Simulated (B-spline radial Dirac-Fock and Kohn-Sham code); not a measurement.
**How the levels of curium move as electrons are removed**

Method: ΔSCF Dirac-Fock with Breit, self-energy and vacuum polarisation, finite nucleus, configuration average. Computed with an atomic code on a B-spline grid. Each ion is free and in its tabulated ground configuration. The model has no electron correlation.

Reference: Cm³³⁺, [Kr] 4d10 4f14 5s2 5p1, with 1s 129288.2 eV, 3p1/2 6962.4 eV, 3d3/2 5243.6 eV, 3d5/2 5027.2 eV, 4d5/2 1835.4 eV, Kα1 (K-L3) 109277.3 eV, Kβ1 (K-M3) 123430.7 eV, Lα1 (L3-M5) 14983.7 eV. Shifts from it, in eV (a dash: the subshell is empty, belongs to an open shell averaged over j, or its hole state is left out as unreliable):

```
  ion       configuration      1s   3p1/2   3d3/2   3d5/2   4d5/2     Kα1     Kβ1    Lα1
Cm³⁴⁺  [Kr] 4d10 4f14 5s2   +55.0   +49.0   +49.2   +49.1   +45.2   +3.37   +6.45  +2.56
Cm³⁵⁺  [Kr] 4d10 4f14 5s1  +112.4  +101.2  +101.6  +101.3   +93.1   +6.00  +12.07  +5.11
Cm³⁶⁺      [Kr] 4d10 4f14  +172.0  +153.9  +154.5  +154.1  +141.5  +10.11  +19.28  +7.75
Cm³⁷⁺      [Kr] 4d10 4f13  +251.0  +234.9  +235.1  +234.6  +207.3   +8.47  +18.03  +7.88
Cm³⁸⁺      [Kr] 4d10 4f12       ?       ?       ?       ?       ?       ?       ?      ?
Cm³⁹⁺      [Kr] 4d10 4f11  +413.4  +401.0  +400.6  +399.9  +341.6   +5.05  +15.80  +8.44
Cm⁴⁰⁺      [Kr] 4d10 4f10  +496.7  +486.2  +485.4  +484.6  +410.0   +3.27  +14.83  +8.88
```

Question: Give the missing shifts for Cm³⁸⁺.

Answer: 1s +331.5, 3p1/2 +317.2, 3d3/2 +317.2, 3d5/2 +316.6, 4d5/2 +274.0, Kα1 +6.79, Kβ1 +16.87, Lα1 +8.11 (eV).

Over this range K (1s) moves by +496.7 eV and Kα1 by +3.3 eV: a line is a difference of two levels that shift in the same direction.
